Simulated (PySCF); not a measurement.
Cost against size for one kind of job: PBE0-D3(BJ)/def2-SVP geometry optimisation, gas phase in PySCF 2.14.0; work: geometry optimisation from a GFN2-xTB start shaken at random. Hardware: an Arm Neoverse V1 with one thread, on a shared host. Times come from a shared host and carry two figures at best. Peak memory is the resident size of the whole Python process, interpreter and libraries included.

```json
{"species (SMILES)": "[SiH3][C@H](Cl)Br", "atoms": "8", "electrons": "76", "basis functions": "102", "SCF cycles": "26", "gradient evaluations": "4", "wall time": "16 s", "peak memory": "0.43 GiB"}
{"species (SMILES)": "C[SiH2]O[SiH2]F", "atoms": "12", "electrons": "58", "basis functions": "113", "SCF cycles": "134", "gradient evaluations": "20", "wall time": "98 s", "peak memory": "0.46 GiB"}
{"species (SMILES)": "Ic1pccs1", "atoms": "8", "electrons": "104", "basis functions": "114", "SCF cycles": "50", "gradient evaluations": "6", "wall time": "?", "peak memory": "?"}
{"species (SMILES)": "C=C[C@H](Cl)[GeH3]", "atoms": "12", "electrons": "74", "basis functions": "127", "SCF cycles": "40", "gradient evaluations": "6", "wall time": "47 s", "peak memory": "0.51 GiB"}
{"species (SMILES)": "O=C(Br)c1cccc(Br)c1", "atoms": "14", "electrons": "124", "basis functions": "196", "SCF cycles": "92", "gradient evaluations": "12", "wall time": "5.5 min", "peak memory": "0.93 GiB"}
```

**Question.** Estimate the withheld figures.

**Answer.** `Ic1pccs1`: 45 s, 0.50 GiB.

**Question.** With all rows, how does the wall time grow with the number of basis functions N?

**Answer.** A straight line through log(time) against log(N) has slope 3.8 between N = 102 and 196, and the rows scatter about it by a factor of about 1.9 (standard error of the fit). This is a fit to these rows, whose iteration counts differ, not the method's formal scaling.

**Question.** Which species took longest, and how many times the shortest run?

**Answer.** `O=C(Br)c1cccc(Br)c1`, at 5.5 min: about 21 times the shortest (16 s).
